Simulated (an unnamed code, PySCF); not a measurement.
C$_{2}$H$_{9}$N$_{3}$Sn, singlet, at a GFN2-xTB geometry (such geometries of metal compounds can be far from the true shape) (all electrons, no relativity), with bond 7-1 at 2.4 times its length. Base run: CASSCF(4,6)/STO-3G run with PySCF.

Input for PySCF:
```python
from pyscf import gto, scf, mcscf
import numpy

mol = gto.M(
    atom='''
C     2.606196   -1.028019    0.697042
C     1.836704   -0.651078   -0.302693
Sn   -0.180276    0.084466   -0.070947
N    -0.656763    0.062992    1.925242
N    -1.450590   -1.125916   -1.096390
N    -0.663888    1.934435   -0.827967
H     1.809602   -0.953494    3.154717
H     3.607957   -1.399733    0.531914
H     2.194173   -0.703364   -1.321207
H    -1.575525    0.457832    2.087837
H    -0.021201    0.611647    2.490562
H    -1.565375   -2.026914   -0.649120
H    -2.378587   -0.727782   -1.172659
H     0.054133    2.634993   -0.688281
H    -0.834754    1.901015   -1.825034
''',
    basis='sto-3g',
    charge=0,
    spin=0,
    verbose=3,
)

mf = scf.RHF(mol)
mf.kernel()
mc = mcscf.CASSCF(mf, 6, 4)
mc.fix_spin_(ss=0.0)
mc.kernel()
occ = numpy.linalg.eigvalsh(mc.fcisolver.make_rdm1(mc.ci, mc.ncas, mc.nelecas))[::-1]
ss = mc.fcisolver.spin_square(mc.ci, mc.ncas, mc.nelecas)[0]
print('natural occupations', occ.round(4), ' <S^2>', round(ss, 4))
```

Programs used: unnamed code, PySCF; a row that names a program was run with it.

The base run ends in a higher local minimum: a start from MP2 natural orbitals reaches a lower energy with the same active space. The base run was repeated with changes; each row names its change, and settings that it needs were set with it.

| change | ΔE vs base (mEh) | natural occupations | <S^2> of the state | outcome |
|---|---|---|---|---|
| base | 0.000 | 1.98 1.32 0.68 0.02 0.00 0.00 | 0.00 | converged |
| correction = SC-NEVPT2 | -263.6 | 1.98 1.32 0.68 0.02 0.00 0.00 | 0.00 | converged |
| conv_tol = 1e-5 | 0.297 | 1.98 1.32 0.68 0.02 0.00 0.00 | 0.00 | converged |
| active space = 10 electrons, 8 orbitals | - | - | - | not converged |
| active space = 6 electrons, 8 orbitals | (withheld) | (withheld) | 0.00 | converged, to a higher local minimum |
| active space = 6 electrons, 7 orbitals | (withheld) | (withheld) | 0.00 | converged |
| orbitals = fixed (CASCI); correction = SC-NEVPT2 | -263.1 | 2.00 1.36 0.64 0.00 0.00 0.00 | 0.00 | converged |
| orbitals = fixed (CASCI) | (withheld) | 2.00 1.36 0.64 0.00 0.00 0.00 | 0.00 | converged |
| start = MP2 natural orbitals | -34.373 | 1.87 1.32 0.68 0.13 0.00 0.00 | 0.00 | converged |
| solver = newton | 0.000 | 1.98 1.32 0.68 0.02 0.00 0.00 | 0.00 | converged |
| code = unnamed | -34.348 | - | - | converged |

Q: Fill in the missing entries.

A: 
- active space = 6 electrons, 8 orbitals, ΔE vs base (mEh): -13.080
- active space = 6 electrons, 8 orbitals, natural occupations: 1.98 1.97 1.32 0.68 0.03 0.02 0.00 0.00
- active space = 6 electrons, 7 orbitals, ΔE vs base (mEh): -46.747
- active space = 6 electrons, 7 orbitals, natural occupations: 1.98 1.87 1.32 0.68 0.13 0.02 0.00
- orbitals = fixed (CASCI), ΔE vs base (mEh): 35.724

The run with 6 electrons in 8 orbitals (-13.080 mEh) lies above the one with 6 electrons in 7 orbitals (-46.747 mEh), so it is in a higher local minimum: with the best orbitals, adding an active orbital cannot raise the energy. Every ΔE is measured from the base's own higher minimum, so the active-space rows mix the size of the space with the choice of orbitals. Active orbitals are taken around the Fermi level unless the row says otherwise; CASSCF can end in different local minima, and two programs can end on different orbitals. State-averaged rows give the lowest state.
